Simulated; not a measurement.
A nudged elastic band was laid between two geometries of C2H7ClGaN (12 atoms, charge 0, multiplicity 1).

Theory: RKS PBE0-D4/def2-SVP.

- movable images: 5
- climbing image: yes
- spring: 5.0 eV/Å²
- optimiser: quadratic models (default)
- start path: through a guess of the saddle point
- force threshold: 0.05 eV/Å
- iteration limit: 60
- end points: relaxed

First end point:

```xyz
12
Properties=species:S:1:pos:R:3
Ga -0.318 0.178 1.062
N 0.489 -1.198 0.212
C 0.847 -1.289 -1.180
C -0.899 1.867 0.288
H -0.600 1.955 -0.766
Cl -0.624 -0.235 3.166
H 0.728 -2.020 0.756
H 1.934 -1.427 -1.334
H 0.335 -2.120 -1.702
H 0.568 -0.365 -1.710
H -1.995 1.947 0.354
H -0.465 2.706 0.855
```

Last end point:

```xyz
12
Properties=species:S:1:pos:R:3
Ga -0.718 0.379 1.124
N 0.949 -0.255 0.021
C 0.607 -1.202 -1.051
C -1.349 1.961 0.518
H 1.386 0.586 -0.360
Cl -1.188 -1.571 1.964
H 1.627 -0.673 0.661
H 1.496 -1.556 -1.593
H 0.082 -2.056 -0.604
H -0.077 -0.707 -1.752
H -2.184 2.452 1.026
H -0.632 2.643 0.045
```

Task: What changes between the two ends?

Result: Bonds broken: C4–H5. Bonds formed: N2–H5.

Task: Give the energies along the band, and the barrier.

Result: It converged. The highest image is number 4 of 0 to 6, 65.4 kcal/mol above the first end and 18.2 kcal/mol above the last; the last end lies 47.2 kcal/mol above the first. The profile has 2 maxima (images 2, 4) with wells between them (image 3): this band takes more than one step, which may be the mechanism or a detour left from its start path. Neighbouring images differ by up to 2.7 eV, so the band resolves the path poorly. A vibrational analysis at the climbing image gives one clearly imaginary mode, 1493i cm⁻¹: a first-order saddle point. The orbitals stay closed-shell, which can raise the energy where a bond breaks towards radicals; this wasn't checked here.

```csv
image,path coordinate (Å),energy (kcal/mol),C4–H5 (Å),N2–H5 (Å)
0,0.00,0.0,1.10,3.48
1,2.95,0.3,1.10,3.45
2,5.89,7.5,1.10,3.57
3,8.83,3.4,1.10,3.07
4,11.77,65.4,1.53,1.28
5,14.56,50.0,3.04,1.02
6,17.36,47.2,3.18,1.02
```

Task: What is the geometry of the highest image?

Result: 
```xyz
12
Properties=species:S:1:pos:R:3:forces:R:3
Ga -0.959 0.281 1.106 -0.01 -0.01 -0.01
N 0.730 -0.323 0.158 0.00 0.02 0.04
C 0.587 -1.305 -0.902 0.01 -0.02 -0.03
C -0.574 1.926 0.246 0.02 0.01 0.00
H 0.407 0.854 -0.220 -0.01 -0.01 -0.02
Cl -2.169 -1.372 1.759 0.00 -0.01 0.01
H 1.598 -0.453 0.678 0.00 0.00 0.00
H -0.261 -1.021 -1.547 0.00 0.01 0.00
H 1.482 -1.349 -1.545 0.00 0.00 0.00
H 0.382 -2.321 -0.523 0.00 0.01 0.01
H -1.387 2.596 -0.065 0.00 0.00 0.00
H 0.162 2.486 0.855 -0.01 0.01 0.00
```

The run took 9 min on 4 threads of Arm Neoverse N1, with other jobs on the host, peak memory 0.38 GiB.
